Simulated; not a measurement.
One start relaxed at several levels (unnamed code in def2-TZVP; PBE unrestricted, r2SCAN unrestricted, B3LYP (VWN5) unrestricted, PBE0 unrestricted): [Br3Ge]+, multiplicity 1.

```xyz
4

Br     2.1917    -0.7477     0.0018
Ge     0.0152     0.0051    -0.0021
Br    -1.7653    -1.5104    -0.0196
Br    -0.4416     2.2530     0.0199
```
Charge +1, spin multiplicity 1.

Bonds are judged by distance (1.2 times the sum of covalent radii, 1.32 for bridging hydrogen, 1.5 where pieces are held stiffly; atoms across a flat four-ring of two O, N, S or halogen bridges, and doubly bridged s-block atoms, are not joined).

```
level         first stationary point  lowering from it (kcal/mol)  final structure  point group  Br–Ge bonds (Å)  lowest mode (cm⁻¹)  rough cost (core-s, shared machine)
------------  ----------------------  ---------------------------  ---------------  -----------  ---------------  ------------------  -----------------------------------
PBE                          minimum                          0.0       same bonds          D3h            2.227                  89                                  200
r2SCAN                       minimum                          0.0       same bonds          D3h   2.204 to 2.205                  94                                  400
B3LYP (VWN5)                 minimum                          0.0       same bonds          D3h            2.226                  92                                  600
PBE0                         minimum                          0.0       same bonds          D3h            2.203                  94                                  500
```

No other multiplicity that converged ends lower. At the end point <S²> = 0.00.
